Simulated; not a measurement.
`[CH3][Ga]([F])[F]` + `[CH3][SnH2][SiH2]S` → `[CH3][Ga]([F])[SH]` + `[CH3][SnH2][SiH2]F`  (redistribution)

Gas-phase electronic energies from the program, PBE0-D4/def2-TZVP geometries. CBS: MP2 limit from def2 TZ/QZ plus the TZ coupled-cluster correction, frozen cores. Functionals use def2-TZVPP. def2 core potentials past Kr. For Ga, Sn outer-core shells are correlated without core-valence functions, which leaves a few kJ/mol of doubt a bond. Scalar relativity is left out up to krypton. Each species was taken in one conformer, which may not be the lowest.

`[CH3][Ga]([F])[F]`:

Z-matrix (Å, degrees):
```
C
Ga 1 1.935
H 1 1.089 2 110.1
H 1 1.090 2 110.0 3 121.5
H 1 1.091 2 109.2 3 -119.4
F 2 1.747 1 124.7 3 -154.6
F 2 1.747 1 124.8 3 25.8
```

`[CH3][SnH2][SiH2]S`:

Cartesian coordinates in Å:
```
C 1.214 0.972 1.376
Sn 1.032 -0.382 -0.274
Si -1.293 -0.128 -1.329
S -2.808 -0.539 0.140
H 1.208 2.000 1.015
H 2.146 0.786 1.910
H 0.375 0.828 2.056
H 1.193 -1.991 0.295
H 2.282 -0.096 -1.410
H -1.558 1.281 -1.719
H -1.467 -0.983 -2.535
H -2.324 -1.747 0.476
```

`[CH3][Ga]([F])[SH]`:

Z-matrix (Å, degrees):
```
C
Ga 1 1.946
H 1 1.091 2 109.3
H 1 1.089 2 111.6 3 -121.0
H 1 1.092 2 109.3 3 118.1
F 2 1.759 1 118.2 3 -58.5
S 2 2.191 1 131.0 3 121.5
H 7 1.344 2 93.2 1 0.0
```

`[CH3][SnH2][SiH2]F`:

Cartesian coordinates in Å:
```
C -0.592 0.289 -1.831
Sn 0.215 0.929 0.050
Si 0.414 -1.048 1.679
F -1.039 -1.713 1.874
H -0.687 1.144 -2.500
H -1.574 -0.157 -1.678
H 0.068 -0.449 -2.286
H 1.768 1.608 -0.199
H -0.788 2.146 0.716
H 0.902 -0.640 3.023
H 1.315 -2.109 1.152
```

```
             level  ΔE (kJ/mol)
           PBE0-D4        -59.0
           ωB97X-V        -60.5
     HF/def2-TZVPP        -73.6
   CCSD/def2-TZVPP        -64.3
CCSD(T)/def2-TZVPP        -62.2
      HF/CBS(def2)        -73.4
     MP2/CBS(def2)        -62.5
    CCSD/CBS(def2)        -67.2
```

Task: What does CCSD(T)/CBS give? (An estimate is asked.)

Result: The calculation gave: -65.0 kJ/mol. The listed levels differ from it by 6.0, 4.5, -8.6, 0.7, 2.8, -8.4, 2.5, -2.2 kJ/mol.

Largest T1 diagnostic among the species: 0.014.

From PBE to PBE0 (25 % exact exchange), in def2-TZVPP and without D4, ΔE moves by −3.4 kJ/mol. In def2-TZVPP, CCSD(T) changes the Hartree–Fock value by +11.5 kJ/mol (the triples alone add +2.2 kJ/mol) and MP2 changes it by +14.0 kJ/mol.

CCSD(T)/CBS has its own doubt, a few kJ/mol and more with outer-core shells, so smaller differences from it don't rank the levels.

Wall times of runs on species here (7 to 12 atoms): PBE0-D4/def2-TZVPP single point (4 runs), 2.4 to 3.6 s each; wB97X-V/def2-TZVPP single point (4 runs), 6.5 to 9 s each; PBE0-D4/def2-TZVP relaxation (4 runs), 21 to 90 s each; PBE0-D4/def2-TZVP vibrational analysis (2 runs), 89 to 93 s each; CCSD(T)/def2-TZVPP single point (4 runs), 82 s to 4 min each. They ran on 4 threads of Arm Neoverse V1 or Arm Neoverse V2 (where recorded). Some hosts were shared, and the program was a development build.
